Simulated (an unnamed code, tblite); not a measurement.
Removing and adding an electron: ZrCp(SMe)3 (C₈H₁₄S₃Zr). Total charge 0; singlet. Geometry: PBE-D4/def2-SVP. The unnamed code, gas phase; energy differences of separate SCF runs; the oxidised species was run as a doublet alone; the reduced species was run as a doublet alone.

```xyz
26

Zr   -0.2699   -0.1891   -0.5644
C    -0.0825    0.7903    1.7591
C     0.8790    1.4560    0.9435
C     1.8700    0.4981    0.5617
C     1.5178   -0.7568    1.1368
C     0.3059   -0.5784    1.8697
H    -0.9737    1.2468    2.2081
H     0.8721    2.5179    0.6711
H     2.7428    0.7012   -0.0727
H     2.0710   -1.6979    1.0329
H    -0.2281   -1.3594    2.4249
S    -0.3948    1.4956   -2.3340
C    -0.9050    3.0960   -1.5847
H    -1.4530    3.6688   -2.3588
H    -0.0138    3.6807   -1.2790
H    -1.5760    2.9479   -0.7159
S    -2.6585   -0.5519   -0.1716
C    -3.0143   -1.3627    1.4362
H    -2.4954   -2.3370    1.5148
H    -4.1059   -1.5372    1.4911
H    -2.7184   -0.7132    2.2834
S     0.4428   -2.1470   -1.8464
C     2.2665   -2.2015   -2.0578
H     2.5130   -1.8781   -3.0876
H     2.6109   -3.2445   -1.9176
H     2.7973   -1.5446   -1.3428
```

In the def2 sets Zr takes a core potential; there is no spin–orbit coupling. The xTB rows come from tblite. Single mean-field runs in def2-TZVP are fitted with def2-universal-jkfit. HOMO above LUMO, or a gap near zero within one spin, warns that the state may not be the lowest or that an electron is smeared out.

| level | −HOMO (eV) | vertical IE (eV) | −LUMO (eV) | vertical EA (eV) | HOMO–LUMO gap (eV) | IE − EA (eV) | remarks |
| --- | --- | --- | --- | --- | --- | --- | --- |
| GFN1-xTB | 10.52 | 12.77 | 8.54 | 6.11 | 1.98 | 6.66 | – |
| GFN2-xTB | 9.71 | 11.89 | 8.18 | 5.83 | 1.52 | 6.06 | – |
| PBE-D4/def2-TZVP | 5.52 | 7.68 | 2.44 | 0.44 | 3.08 | 7.24 | HOMO above zero (-1 doublet), gap within one spin near zero (+1 doublet) |

Task: Estimate the rows for PBE0-D4/def2-TZVP, BHLYP-D4/def2-TZVP.

Result: 
```csv
level,−HOMO (eV),vertical IE (eV),−LUMO (eV),vertical EA (eV),HOMO–LUMO gap (eV),IE − EA (eV),remarks
PBE0-D4/def2-TZVP,6.59,8.05,1.70,0.49,4.89,7.55,HOMO above zero (-1 doublet)
BHLYP-D4/def2-TZVP,7.54,8.17,0.79,0.45,6.75,7.72,–
```

Relaxing the oxidised species (PBE-D4/def2-SVP) changes its energy by -0.47 eV at PBE-D4/def2-TZVP, so the adiabatic ionisation energy to this nearest minimum is 7.21 eV. At PBE0-D4/def2-TZVP it is 7.39 eV.     A HOMO above zero means that the electron is unbound at that level or that self-interaction error raises the level; the energy of removing that electron tells which. Raw xTB energy differences between charge states are shifted by several eV; the methods need an empirical correction for them. Sets without diffuse functions give affinities that are too small.

Wall time of the runs with 26 atoms in the input: PBE-D4/def2-TZVP single point in the unnamed code (4 runs), 2.9 to 4.6 s each on one NVIDIA H100 GPU, with 2 threads; BHLYP-D4/def2-TZVP single point in the unnamed code (3 runs), 4.2 to 6 s each on one NVIDIA H100 GPU, with 2 threads; PBE0-D4/def2-TZVP single point in the unnamed code (3 runs), 3.9 to 9.1 s each on one NVIDIA H100 GPU, with 2 threads. They ran on 2 threads of AMD EPYC 7R13, plus one NVIDIA H100 GPU. Each time covers all that its run computed. The hosts and some GPUs were shared with other jobs. The unnamed code was a development build.
